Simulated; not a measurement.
Two isomers of C2H6F2Ge: A = `C[C](F)(F)[GeH3]`, B = `FC[CH2][GeH2][F]`.

Calculated with an electronic-structure code (gas phase, PBE0-D4/def2-TZVP geometries, no zero-point term in ΔE). CCSD(T)/CBS is the MP2 limit (def2-TZVPP, def2-QZVPP) plus CCSD(T) − MP2 in def2-TZVPP, frozen cores. DFT in def2-TZVPP. B3LYP here is the variant with VWN-RPA as its local correlation; programs differ in this. For Ge outer-core shells are correlated without core-valence functions, which leaves a few kJ/mol of doubt a bond. Scalar relativity is left out up to krypton. One conformer a species, not always the lowest.

A:

```xyz
11

C     0.871   -1.001   -0.617
C     0.582    0.336    0.001
F     0.931    1.321   -0.886
F     1.396    0.507    1.092
Ge   -1.311    0.652    0.577
H     0.644   -1.799    0.091
H     1.929   -1.050   -0.885
H     0.267   -1.139   -1.514
H    -1.688   -0.413    1.616
H    -1.401    2.057    1.180
H    -2.220    0.528   -0.654
```

B:

```xyz
11

F    -1.788   -0.950    1.647
C    -0.901   -0.056    1.068
C    -0.260   -0.676   -0.145
Ge    0.997    0.526   -1.025
F     2.190    0.937    0.184
H    -0.156    0.205    1.824
H    -1.470    0.843    0.809
H     0.284   -1.581    0.135
H    -1.024   -0.959   -0.876
H     0.366    1.862   -1.450
H     1.761   -0.151   -2.170
```

(1) Which isomer does CCSD(T)/CBS put lower? Give the gap. (Estimate.)

(2) Give E(B) − E(A) in kJ/mol with HF/def2-TZVPP, B2PLYP, r2SCAN-D4, MP2/def2-TZVPP, B3LYP-D4, CCSD(T)/def2-TZVPP, PBE-D4. (An estimate is asked.)

Largest T1 diagnostic: 0.012.

## Answers

(1) Computed: B, by 122.1 kJ/mol.

(2) The calculation gave: HF/def2-TZVPP -130.4, B2PLYP -122.2, r2SCAN-D4 -109.7, MP2/def2-TZVPP -130.8, B3LYP-D4 -115.0, CCSD(T)/def2-TZVPP -120.6, PBE-D4 -105.8. None reverses the order clearly.

From PBE to PBE0 (25 % exact exchange), in def2-TZVPP and without D4, E(B) − E(A) moves by −6.1 kJ/mol.

Wall times of runs on species here (11 atoms): PBE-D4/def2-TZVPP single point (2 runs), 2.8 to 2.9 s each; PBE0-D4/def2-TZVPP single point (2 runs), 3.6 to 3.7 s each; B3LYP-D4/def2-TZVPP single point (2 runs), 5.5 to 6 s each; PBE0-D4/def2-TZVP relaxation (2 runs), 24 to 30 s each; MP2/def2-QZVPP single point (2 runs), 29 to 39 s each; CCSD(T)/def2-TZVPP single point (2 runs), 5.4 to 5.7 min each. They ran on 4 threads of Arm Neoverse V1 or Arm Neoverse V2. The hosts were shared, and the program was a development build.
